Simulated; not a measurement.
The numbers below are computed, except where a source is named.
Initial-state core-level shifts of the americium ion Am+ when its valence configuration changes from [Rn] 5f7 7s1. Code: a radial shooting solver on a logarithmic mesh with Libxc functionals. Model: scalar-relativistic Kohn-Sham, PBEsol, spin-polarised, spherical densities, point nucleus; open shells are filled with parallel spins first (spin-orbit coupling, left out, can overturn this in heavy ions). Shifts are changes of the shell-averaged eigenvalues in eV (positive: less bound).

valence,2s,3s,4s,6p
5f7 7p1,-1.465,-1.448,-1.454,-1.525
5f5 7s1 7p2,-16.211,-16.815,-16.684,-10.614
5f6.5 7s1 7p0.5,-3.766,-3.890,-3.873,-2.648
5f7 6d1,+1.113,+1.085,+1.086,+1.149
5f5 6d2 7s1,-10.096,-10.774,-10.656,-4.940
5f6.5 6d1 7p0.5,-2.498,-2.653,-2.637,-1.399
5f6 7p2,-9.152,-9.409,-9.369,-6.697
5f7 6d0.5 7s0.5,+0.569,+0.554,+0.554,+0.585
5f8,+4.580,+4.773,+4.767,+3.066

Time and hardware: 10 timed runs behind this took 0.36 to 0.4 s of wall time each (median 0.4 s), on one thread (processor not recorded).
